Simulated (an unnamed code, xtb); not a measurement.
## Loss of CH4: C3H10Si → C2H6Si + CH4

Species: C3H10Si `CC(C)[SiH3]`, singlet; C2H6Si (vinylsilane) `C=C[SiH3]`, singlet; CH4 (methane) `C`, singlet. This is a balance of energies; it says nothing on the path, which may need atoms to shift.

Shapes, held fixed at every level: PBE0-D4/def2-TZVP. Programs: unnamed code, xtb 6.7.1. The zero-point and thermal change to 298 K, harmonic and unscaled (PBE0-D4/def2-TZVP), is -11.9 kJ/mol.

| level | kind | ΔH(298 K) (kJ/mol) | less CCSD(T)/CBS estimate | core time (sum over the molecules) |
| --- | --- | --- | --- | --- |
| GFN0-xTB | semi-empirical | +37.0 | -37.3 | – |
| HF/def2-SVP | Hartree–Fock | +58.1 | -16.2 | – |
| SPW92/def2-TZVPP | LDA | +117.7 | +43.4 | 7.9 s |
| r2SCAN-D4/def2-TZVPP | meta-GGA | +79.3 | +5.0 | 24 s |
| B3LYP-D4/def2-TZVPP | global hybrid | +65.2 | -9.1 | 28 s |
| wB97X-V/def2-TZVPP | range-separated hybrid | +86.4 | +12.1 | 43 s |
| B2PLYP/def2-TZVPP | double hybrid | +61.7 | -12.6 | 29 s |
| CCSD(T)/def2-SVP | coupled cluster or CI | +81.3 | +7.0 | 18 s |
| CCSD(T)/CBS estimate | coupled cluster or CI | +74.3 | 0.0 | 8.9 min |

The highest level, CCSD(T)/CBS estimate, gives ΔH(298 K) = +74.3 kJ/mol; the levels span +37.0 to +117.7. The column of differences is taken from that level and isn't an error. No measured value is set beside it here. The CBS estimate extrapolates MP2 from def2-TZVPP and def2-QZVPP and adds CCSD(T) − MP2 in the triple-zeta set, cores frozen. Core time is wall time times threads, on shared x86 and Arm servers, and rough.

Timing: 28 of the runs behind this took 1 to 4 threads of various AMD EPYC, Arm Neoverse and Intel Xeon processors (where recorded). Among them: PBE0-D4/def2-TZVP vibrational analysis in the unnamed code (3 runs, 5 to 14 atoms), 1.7 s to 2.5 min each on 2 to 4 threads. Each time covers all that its run computed. Some hosts were shared with other jobs. The unnamed code was a development build.
